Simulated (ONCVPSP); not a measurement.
# Plane-wave convergence, ONCV potential for Au (Z = 79)

```json
{"Element": "gold", "Generator": "ONCVPSP 4.0.1", "Type": "optimised norm-conserving Vanderbilt (ONCV)", "Functional": "PBEsol", "Relativity": "fully relativistic", "Frozen core": "[Kr] 4d10 4f14", "Valence charge": "19", "Reference configuration": "5s2 5p6 5d10 6s0.5 6p0.5", "Partial waves": "5s+6s: rc 1.45 bohr, ncon 4, nbas 7, qcut 6.7 1/bohr, 2 projectors; 5p+6p: rc 2.00 bohr, ncon 4, nbas 8, qcut 7 1/bohr, 2 projectors; 5d: rc 1.90 bohr, ncon 4, nbas 9, qcut 9.2 1/bohr, 2 projectors, debl 0.6 Ha", "Local potential": "polynomial inside 1.45 bohr (lpopt 1, dvloc0 4 Ha)", "Core correction": "Teter function fitted to the true core (icmod 2), fcfact 0.64"}
```

Open shells are filled in proportion to 2j + 1.

Task: For each optimised wave give the share of its norm inside rc, the residual kinetic energy above qcut (Ha) and the cutoffs (Ha) for errors of 10, 1, 0.1 and 0.01 mHa per electron.

Result:

```tsv
wave	norm inside rc	residual KE	10 mHa	1 mHa	0.1 mHa	0.01 mHa
5s	0.945	7.9e-04	16.6	22.2	55.4	78.8
6s	0.056	5.6e-04	13.9	20.9	40.7	74.1
5p j=3/2	0.975	1.0e-07	12.2	15.5	18.4	20.7
6p j=3/2	0.031	9.2e-08	7.2	10.9	14.1	16.6
5p j=1/2	0.989	1.0e-06	14.0	17.4	20.1	22.3
6p j=1/2	0.064	8.3e-08	9.6	13.7	17.2	20.0
5d j=5/2	0.716	2.6e-09	16.3	21.6	26.3	30.5
d projector 2 j=5/2	0.078	2.3e-10	12.3	18.0	23.0	27.6
5d j=3/2	0.755	3.5e-09	17.3	22.7	27.5	31.7
d projector 2 j=3/2	0.069	3.5e-10	12.8	18.7	24.0	28.5
```

The occupied waves need 23 Ha and 55 Ha for 1 and 0.1 mHa. 2 of 4 tests not solved or not reliable.

Time and hardware: the ONCVPSP run behind this took 6.7 s of wall time on one thread (processor not recorded).
